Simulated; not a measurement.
The same ligand exchange along the group S, Se, Te.

Program: an electronic-structure code. Geometries: PBE0-D4/def2-TZVP. ΔE: electronic, gas phase. CCSD(T)/CBS is the MP2 limit (def2-TZVPP, def2-QZVPP) plus CCSD(T) − MP2 in def2-TZVPP, frozen cores. This one scheme is used for every species. DFT in def2-TZVPP. Elements past krypton have def2 core potentials. For Se, Te outer-core shells are correlated without core-valence functions, which leaves a few kJ/mol of doubt a bond. Scalar relativity is left out up to krypton. One conformer a species, not always the lowest.

| reaction | PBE0-D4 (kcal/mol) |
| --- | --- |
| `CC[SiH2]S` + PH₃ → `PS` + `CC[SiH3]` | 13.4 |
| `CC[SiH2][SeH]` + PH₃ → `P[SeH]` + `CC[SiH3]` | 12.1 |
| `CC[SiH2][TeH]` + PH₃ → `P[TeH]` + `CC[SiH3]` | 8.4 |

Question: Give the CCSD(T)/CBS values in the same order. (An estimate is asked.)

Answer: Computed: 13.9, 12.7, 8.6 kcal/mol.

Largest T1 diagnostic: 0.013, for PH₃.

Wall-clock times of runs on species here: CCSD(T)/def2-TZVPP single point (8 runs), 1 s to 3.2 min each. They ran on 2 to 4 threads of various Arm Neoverse and Intel Xeon processors (where recorded). Some shared hosts; development build.
